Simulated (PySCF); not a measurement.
Here is a job for PySCF.
```python
from pyscf import gto, scf, mcscf, mrpt
import numpy

mol = gto.Mole()
mol.atom = '''
    O    -1.271535    0.423255   -0.005644
    S    -0.014197   -0.373744    0.018905
    O     1.299930    0.324234   -0.032166
'''
mol.basis = 'def2-svp'
mol.charge = 0
mol.spin = 2
mol.verbose = 4
mol.build()

mf = scf.ROHF(mol)
mf.kernel()
mc = mcscf.CASCI(mf, 4, 2)
mc.fix_spin_(ss=2.0)
mc.kernel()
occ = numpy.linalg.eigvalsh(mc.fcisolver.make_rdm1(mc.ci, mc.ncas, mc.nelecas))[::-1]
ss = mc.fcisolver.spin_square(mc.ci, mc.ncas, mc.nelecas)[0]
print('natural occupations', occ.round(4), ' <S^2>', round(ss, 4))
e2 = mrpt.NEVPT(mc).kernel()
print('E(NEVPT2) = %.10f' % (mc.e_tot + e2))
```

Question: What nuclear repulsion energy does CASCI(2,4)+NEVPT2/def2-SVP (PySCF) give?

Answer: 104.1485 Eh

Question: Estimate the natural occupations of the active orbitals that CASCI(2,4)+NEVPT2/def2-SVP returns for this input.

Answer: 1.00, 1.00, 0.00, 0.00

Question: What total energy does CASCI(2,4)+NEVPT2/def2-SVP give?

Answer: -547.348257 Ha

These values belong to the state on which the SCF converged, which isn't shown to be the lowest.
